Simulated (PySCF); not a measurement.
**Removing an electron from Au(CO)Me**

Species: Au(CO)Me, C₂H₃AuO (singlet state).
Geometry (PBE0-D3(BJ)/def2-SVP, Å), atoms numbered from 1 in this order:
```
atom  x, y, z in Å
Au1   -0.008    0.012    0.615
C2    -0.035    0.053    2.579
O3    -0.051    0.082    3.709
C4     0.020   -0.030   -1.431
H5    -1.004   -0.069   -1.837
H6     0.565   -0.915   -1.797
H7     0.513    0.867   -1.838
```

Level: CAM-B3LYP/def2-SVPD (PySCF). Frontier orbitals with their largest atomic shares (Löwdin; up to four atoms above 4 %):

| orbital | ε (eV) | main atoms |
| --- | --- | --- |
| HOMO−3 | -10.76 | Au1 60 %, C4 17 %, C2 14 %, O3 5 % |
| HOMO−2 | -10.66 | Au1 60 %, C4 16 %, H7 10 % |
| HOMO−1 | -10.66 | Au1 60 %, C4 17 %, H5 8 %, H6 8 % |
| HOMO | -8.70 | ? |
| LUMO | -0.89 | C2 40 %, O3 28 %, Au1 28 % |
| LUMO+1 | -0.89 | C2 40 %, O3 28 %, Au1 28 % |
| LUMO+2 | 1.70 | Au1 30 %, C4 21 %, O3 18 %, H6 8 % |

Question: What vertical ionisation energy does ΔSCF give, and how far is −ε(HOMO) from it?

Answer: ΔSCF: 9.52 eV (918 kJ/mol; threshold wavelength 130 nm); ⟨S²⟩ of the doublet left behind is 0.756, against 0.75 for a pure doublet. −ε(HOMO) is 8.70 eV, 0.82 eV below it. For the exact functional −ε(HOMO) would equal the first vertical ionisation energy; CAM-B3LYP (range-separated hybrid) falls short of its own ΔSCF value by 9 %.

Question: On which atoms does the HOMO lie?

Answer: Au1 (gold bonded to 2 C) 41 %, C4 (carbon bonded to Au and 3 H) 35 %, H6 (hydrogen on carbon) 6 %, H5 (hydrogen on carbon) 6 %. The HOMO−1 lies 1.96 eV lower.

Question: And the vertical electron affinity, the fundamental gap, Mulliken's electronegativity and the hardness (with the factor ½)?

Answer: EA = 0.00 eV by ΔSCF (−ε(LUMO) = 0.89 eV). IE − EA = 9.52 eV against an orbital gap of 7.81 eV; (IE + EA)/2 = 4.76 eV; (IE − EA)/2 = 4.76 eV.

Question: Shift the occupied levels rigidly so that −ε(HOMO) equals the ΔSCF value. What binding energies result?

Answer: The shift is +0.82 eV: HOMO 9.52, HOMO−1 11.48, HOMO−2 11.48, HOMO−3 11.58 eV. A rigid shift is only a rough guide to the deeper ionisations.

Question: How many of the 10 lowest singlet excitations (vertical TDDFT, same level) lie below the ionisation energy?

Answer: All 10; they run from 4.55 to 6.25 eV.

Question: What kinetic energy would electrons from this vertical process carry with 118.2 nm light (10.49 eV)?

Answer: 10.49 − 9.52 = 0.97 eV.

Geometry: PBE0-D3(BJ)/def2-SVP; no solvent, vibrations or thermal averaging. Atoms past krypton carry effective core potentials; spin–orbit coupling is left out.

Run time: the TDDFT CAM-B3LYP/def2-SVPD run behind this (7 atoms in its input) needed 22 s of wall time on one thread (processor not recorded).
